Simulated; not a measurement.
Someone proposes this structure and relaxes it. [H7Si3]+ (intended: bonds 7 H–Si, 2 Si–Si), every atom displaced at random, sigma 0.10 A.

```xyz
10

Si     2.0843     0.6610    -0.4618
Si    -0.0081    -0.7467    -0.5315
Si    -1.8881     0.0509     0.4991
H      3.4874     0.0490     0.0211
H      2.3411     1.9512    -0.2010
H      0.2367    -0.8807    -1.9407
H      0.5260    -2.1500     0.1712
H     -2.8868    -0.9631     0.6998
H     -2.3200     1.2830    -0.2211
H     -1.5724     0.7456     1.9649
```
Charge +1, spin multiplicity 1.

The numbers are results of PBE/def2-TZVP, restricted, not measurements.

After 29 energy evaluations the energy has fallen by 2.10 eV and it rearranges. Against the start: No longer counted as bonds: Si2–Si3 (2.29 → 2.67 Å). Newly counted as bonds: Si1–Si3 (4.13 → 2.34 Å), Si2–H8 (3.14 → 1.69 Å). The end point (C2v): minimum.

Final geometry:
Distances (Å): Si1–Si2 2.336, Si1–Si3 2.336, Si1–H4 1.484, Si1–H5 1.484, Si2–H6 1.487, Si2–H7 1.487, Si2–H8 1.688, Si3–H8 1.689, Si3–H9 1.487, Si3–H10 1.487; angles (°): Si2–Si1–Si3 69.7, Si2–Si1–H4 114.3, Si2–Si1–H5 114.3, Si3–Si1–H4 114.3, Si3–Si1–H5 114.3, H4–Si1–H5 119.9, Si1–Si2–H6 120.5, Si1–Si2–H7 120.5, Si1–Si2–H8 92.9, H6–Si2–H7 117.4, H6–Si2–H8 94.9, H7–Si2–H8 94.9, Si1–Si3–H8 92.9, Si1–Si3–H9 120.5, Si1–Si3–H10 120.5, H8–Si3–H9 94.9, H8–Si3–H10 94.9, H9–Si3–H10 117.4, Si2–H8–Si3 104.6.

Bonds are judged by distance (1.2 times the sum of covalent radii, 1.32 for bridging hydrogen, 1.5 where pieces are held stiffly; atoms across a flat four-ring of two O, N, S or halogen bridges, and doubly bridged s-block atoms, are not joined).

The first relaxation and Hessian took very roughly 3 core-minutes.
